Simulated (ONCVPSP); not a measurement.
# Scattering properties, ONCV potential for nitrogen

| Item | Value |
| --- | --- |
| Element | N (Z = 7) |
| Generator | ONCVPSP 4.0.1 |
| Type | optimised norm-conserving Vanderbilt (ONCV) |
| Functional | BLYP |
| Relativity | scalar-relativistic |
| Frozen core | [He] |
| Valence charge | 5 |
| Reference configuration | 2s2 2p3 |
| Partial waves | 2s: rc 0.95 bohr, ncon 4, nbas 8, qcut 8 1/bohr, 2 projectors, debl 2.8 Ha; 2p: rc 1.45 bohr, ncon 4, nbas 8, qcut 9.2 1/bohr, 1 projector |
| Local potential | polynomial inside 0.65 bohr (lpopt 5, dvloc0 3 Ha) |
| Core correction | Teter function, fcfact 3, rcfact 1.45 |

The phase is arctan(r·R′/R) of the radial function R(r), unwrapped; energies in Ha, scanned from -2 to 5 Ha. A pole is an energy at which the radial function vanishes at the test radius. The pseudo phase is shifted by a multiple of π to meet the all-electron one at the reference energy, and phase errors are pseudo minus all-electron; the curves can meet again beyond the range given. Levels narrower than the energy grid can be missing from the lists of poles.

```tsv
channel	radius (bohr)	reference energy (Ha)	poles, all-electron	poles, pseudo	unbroken range about the reference energy with phases within 0.05 rad	phase error 1 Ha above the reference energy (rad)
s	0.96	-0.68	none	none	the whole range	-0.000
p	1.47	-0.26	0.83	0.84	below 2.3	+0.004
```

Phases in the p channel:

```csv
E (Ha),all-electron,pseudo
-1.98,0.939,0.941
-1.62,0.781,0.783
-1.26,0.498,0.502
-0.90,-0.016,-0.013
-0.54,-0.659,-0.658
-0.18,-1.094,-1.094
0.18,-1.335,-1.334
0.54,-1.483,-1.480
0.90,-1.591,-1.585
1.26,-1.681,-1.672
1.62,-1.771,-1.755
1.98,-1.873,-1.845
2.34,-2.009,-1.958
2.70,-2.217,-2.115
3.06,-2.579,-2.366
3.42,-3.158,-2.783
3.78,-3.721,-3.344
4.14,-4.062,-3.806
4.50,-4.253,-4.086
4.86,-4.370,-4.252
```

Run time: the ONCVPSP run behind this took 2.4 s (wall time) on one thread (processor not recorded).
